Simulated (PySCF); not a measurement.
Species: C6H7ClO2.
Bonds: C1–O2, O2–C3, C3–O4 (double), C3–C5, C5–C6 (triple), C6–C7, C7–C8, C8–Cl9. Hydrogens: H10, H11, H12 on C1; H13, H14 on C7; H15, H16 on C8.

The geometry is computed with GFN2-xTB (gas phase).

(1) What internal coordinates does the optimisation give?

Results:

(1) 
| bond | length (bohr) | order |
| --- | --- | --- |
| C1–O2 | 2.682 | single |
| O2–C3 | 2.531 | single |
| C3=O4 | 2.275 | double |
| C3–C5 | 2.722 | single |
| C5≡C6 | 2.273 | triple |
| C6–C7 | 2.730 | single |
| C7–C8 | 2.884 | single |
| C8–Cl9 | 3.375 | single |
| C1–H10, C1–H11, C1–H12 | 2.061 | single |
| C7–H13, C7–H14 | 2.066 | single |
| C8–H15, C8–H16 | 2.060 | single |

Bonds in one row agree within 0.02 bohr and their mean is given. Orders are formal, as drawn. A selection of angles:
| angle | degrees |
| --- | --- |
| C1–O2–C3 | 115.8 |
| O2–C3–O4 | 124.7 |
| O2–C3–C5 | 110.9 |
| O4–C3–C5 | 124.4 |
| C3–C5–C6 | 177.2 |
| C5–C6–C7 | 179.9 |
| C6–C7–C8 | 110.6 |
| C7–C8–Cl9 | 109.8 |

Torsions: C1–O2–C3–O4 0° (synperiplanar); C6–C7–C8–Cl9 180° (antiperiplanar).

The C–C distances run from 1.203 Å (C5≡C6, drawn triple) to 1.526 Å (C7–C8, drawn single), a spread of 0.323 Å. Of the pairs four or more bonds apart, O4···H10 is among the closest relative to their van der Waals radii: 2.65 Å, 97 % of the sum of Bondi's values. The 3 C–O bonds span 1.204 Å (C3=O4, drawn double) to 1.419 Å (C1–O2, drawn single), a spread of 0.215 Å. O2 (ester single-bonded oxygen) is bent (angle 115.8°). The 9 heavy atoms lie in one plane (0.002 Å rms).

Point group: Cs (every atom within 0.08 Å of its image). Stationary, but not proved a minimum. One conformer, not necessarily the lowest.

Timing: the TDDFT CAM-B3LYP/def2-SVPD run behind this (16 atoms in its input) took 2 min on one thread of Arm Neoverse N1, with a peak memory of 1.1 GiB. The host was shared with other jobs, which can slow a run.
